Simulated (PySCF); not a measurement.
Be(iPr)(SeH) (C3H8BeSe), SMILES C[CH](C)[Be][SeH].

Geometry: ωB97X-D3(BJ)/def2-SVP. The values are those of a single conformer.

Vertical ionisation energy (IE) and electron affinity (EA) in eV. Rows of orbital energies are one-electron estimates. Where ΔSCF, EOM or ADC give a negative EA the extra electron is unbound and the value depends on the basis.

| level | IE | EA |
|---|---|---|
| −ε(HOMO), −ε(LUMO), PBE0/def2-TZVP (PySCF) | 7.19 | 0.68 |
| −ε(HOMO), −ε(LUMO), PBE/def2-TZVP (PySCF) | 6.08 | 1.51 |
